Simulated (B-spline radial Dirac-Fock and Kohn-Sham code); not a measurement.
Magnetic form factor of the 6d shell of No

System: the free nobelium atom in the configuration [Rn] 5f12 6d2 7s2 (not the ground configuration).

These are calculated numbers from a radial B-spline solver; the model is Dirac-Fock orbitals of the configuration average with a finite nucleus. ⟨j_K⟩ is the integral of the 6d radial density with the spherical Bessel function j_K(4πsr), s = sin θ/λ.

| s (Å⁻¹) | ⟨j0⟩ | ⟨j2⟩ | ⟨j4⟩ |
| --- | --- | --- | --- |
| 0 | 1.0000 | 0.0000 | 0.0000 |
| 0.05 | 0.8472 | 0.0585 | 0.0019 |
| 0.1 | 0.5295 | 0.1590 | 0.0192 |
| 0.15 | 0.2509 | 0.2089 | 0.0525 |
| 0.2 | 0.0802 | 0.1998 | 0.0836 |
| 0.25 | -0.0013 | 0.1596 | 0.1009 |
| 0.3 | -0.0287 | 0.1123 | 0.1038 |
| 0.35 | -0.0290 | 0.0704 | 0.0961 |
| 0.4 | -0.0188 | 0.0386 | 0.0824 |
| 0.45 | -0.0067 | 0.0169 | 0.0665 |
| 0.5 | 0.0033 | 0.0038 | 0.0508 |
| 0.6 | 0.0134 | -0.0052 | 0.0249 |
| 0.7 | 0.0133 | -0.0030 | 0.0088 |
| 0.8 | 0.0088 | 0.0018 | 0.0009 |
| 0.9 | 0.0039 | 0.0054 | -0.0015 |
| 1 | 0.0004 | 0.0069 | -0.0009 |
| 1.1 | -0.0013 | 0.0066 | 0.0007 |
| 1.2 | -0.0016 | 0.0053 | 0.0024 |
| 1.4 | -0.0001 | 0.0021 | 0.0041 |
| 1.6 | 0.0016 | 0.0000 | 0.0037 |

Radial moments of the shell: ⟨r²⟩ = 9.170, ⟨r⁴⟩ = 173.1, ⟨r⁶⟩ = 6067 in powers of bohr.
